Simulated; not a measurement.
Results at the PBE0-D4/def2-TZVP geometry: HOMO energy (PBE/def2-TZVPP) -7.19 eV; zero-point energy (PBE0-D4/def2-TZVP) 176.9 kJ/mol; HOMO–LUMO gap (B3LYP/def2-TZVPP) 6.32 eV.

Each molecule was computed in one conformer, which needn't be the lowest.

Task: Which molecule gave them?
A. `C[BH][Zn][OH]`
B. `CCB(Cl)Cl`
C. `BCC(Cl)Cl`
D. `BC(C)(Cl)Cl`

Result: C. The others give `BC(C)(Cl)Cl`: -7.07, 178.4, 6.96; `C[BH][Zn][OH]`: -6.18, 159.4, 4.96; `CCB(Cl)Cl`: -7.47, 188.8, 7.26.

B3LYP here is the variant with VWN-RPA as its local correlation; programs differ in this.

Wall-clock times of runs on species here: PBE0-D4/def2-TZVP vibrational analysis (4 runs), 66 s to 2.4 min each. They ran on 4 threads of Arm Neoverse V1 or Intel Xeon Platinum 8488C. Shared hosts; development build.
